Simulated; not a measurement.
Consider the ligand exchange at a Ge–C bond: `[F][GeH2][C](F)(F)F` + H₂S → `[F][GeH2][SH]` + trifluoromethane.

Isolated molecules relaxed with PBE0-D4/def2-TZVP; ΔE leaves out vibrations. CCSD(T)/CBS is the MP2 limit (def2-TZVPP, def2-QZVPP) plus CCSD(T) − MP2 in def2-TZVPP, frozen cores. This one scheme is used for every species. Functionals use def2-TZVPP. B3LYP here is the variant with VWN-RPA as its local correlation; programs differ in this. HSE06 is defined as in plane-wave codes. For Ge outer-core shells are correlated without core-valence functions, which leaves a few kJ/mol of doubt a bond. Scalar relativity is left out up to krypton. One conformer a species, not always the lowest.

`[F][GeH2][C](F)(F)F`:

```xyz
8

F     1.915   -0.517   -0.901
Ge    0.904   -0.054    0.427
C    -0.943    0.078   -0.346
F    -1.023    0.996   -1.316
F    -1.817    0.434    0.615
F    -1.364   -1.085   -0.855
H     1.370    1.321    0.909
H     0.958   -1.174    1.467
```

H₂S:

Cartesian coordinates in Å:
```
S -0.031 0.558 0.267
H 0.826 -0.017 -0.590
H -0.796 -0.542 0.324
```

`[F][GeH2][SH]`:

Cartesian coordinates in Å:
```
F -0.235 0.643 -1.740
Ge 0.447 0.222 -0.195
S -1.168 0.028 1.287
H 1.173 -1.107 -0.428
H 1.331 1.398 0.224
H -1.548 -1.184 0.852
```

`FC(F)F`:

Cartesian coordinates in Å:
```
F 0.342 -1.264 -0.072
C 0.015 0.026 -0.052
F -1.296 0.128 0.154
F 0.649 0.607 0.965
H 0.291 0.503 -0.995
```

| level | ΔE (kcal/mol) | difference from CCSD(T)/CBS |
| --- | --- | --- |
| LDA (SPW92) | -22.2 | 1.7 |
| PBE-D4 | -22.8 | 1.1 |
| revPBE-D4 | -22.4 | 1.5 |
| BLYP-D4 | -21.6 | 2.3 |
| r2SCAN-D4 | -23.6 | 0.3 |
| B97M-V | -24.3 | -0.4 |
| PBE0-D4 | -24.5 | -0.6 |
| r2SCANh-D4 | -24.1 | -0.2 |
| r2SCAN0-D4 | -25.0 | -1.1 |
| HSE06-D4 | -24.5 | -0.6 |
| BHLYP-D4 | -25.0 | -1.1 |
| ωB97X-V | -22.8 | 1.1 |
| ωB97M-V | -22.9 | 1.0 |
| B2PLYP | -24.2 | -0.3 |
| PBE-QIDH | -25.8 | -1.9 |
| PBE | -23.0 | 0.9 |
| revPBE | -23.2 | 0.7 |
| BLYP | -22.1 | 1.8 |
| r2SCAN | -23.7 | 0.2 |
| PBE0 | -24.7 | -0.8 |
| B3LYP | -23.5 | 0.4 |
| r2SCANh | -24.2 | -0.3 |
| r2SCAN0 | -25.1 | -1.2 |
| HSE06 | -24.7 | -0.8 |
| BHLYP | -25.1 | -1.2 |
| CAM-B3LYP | -22.9 | 1.0 |
| HF/def2-SVP | -26.6 | -2.7 |
| MP2/def2-SVP | -24.6 | -0.7 |
| CCSD/def2-SVP | -23.7 | 0.2 |
| CCSD(T)/def2-SVP | -23.4 | 0.5 |
| HF/def2-TZVPP | -27.1 | -3.2 |
| MP2/def2-TZVPP | -25.4 | -1.5 |
| SCS-MP2/def2-TZVPP | -24.8 | -0.9 |
| CCSD/def2-TZVPP | -24.1 | -0.2 |
| CCSD(T)/def2-TZVPP | -23.8 | 0.1 |
| HF/def2-QZVPP | -27.1 | -3.2 |
| MP2/def2-QZVPP | -25.4 | -1.5 |
| HF/CBS(def2) | -27.1 | -3.2 |
| MP2/CBS(def2) | -25.5 | -1.6 |
| CCSD/CBS(def2) | -24.1 | -0.2 |
| CCSD(T)/CBS | -23.9 | 0 |

Largest T1 diagnostic among the species: 0.013.

Leaving LDA and LC-ωPBE aside and taking each functional with its dispersion term where it has one, the values spread over 4.2 kcal/mol, from PBE-QIDH to BLYP-D4. LDA lies +0.8 kcal/mol from PBE without D4. From PBE to PBE0 (25 % exact exchange), in def2-TZVPP and without D4, ΔE moves by −1.7 kcal/mol.

CCSD(T)/CBS has its own doubt, a few kJ/mol and more with outer-core shells, so smaller differences from it don't rank the levels.

Wall-clock times of runs on species here (3 to 8 atoms): LC-wPBE/def2-TZVPP single point, 0.7 s on 4 threads; CCSD(T)/def2-SVP single point (4 runs), 0.15 to 12 s each on 2 to 4 threads; HSE06-D4/def2-TZVPP single point, 2.3 s on 2 threads; wB97X-V/def2-TZVPP single point (4 runs), 0.45 to 7 s each on 2 to 4 threads; PBE0-D4/def2-TZVP relaxation (4 runs), 0.6 to 29 s each on 2 to 4 threads; PBE0-D4/def2-TZVP vibrational analysis (4 runs), 2.9 s to 2.3 min each on 2 to 4 threads. They ran on Arm Neoverse V1 or Arm Neoverse V2 (where recorded). Some hosts were shared with other jobs. The program was a development build.
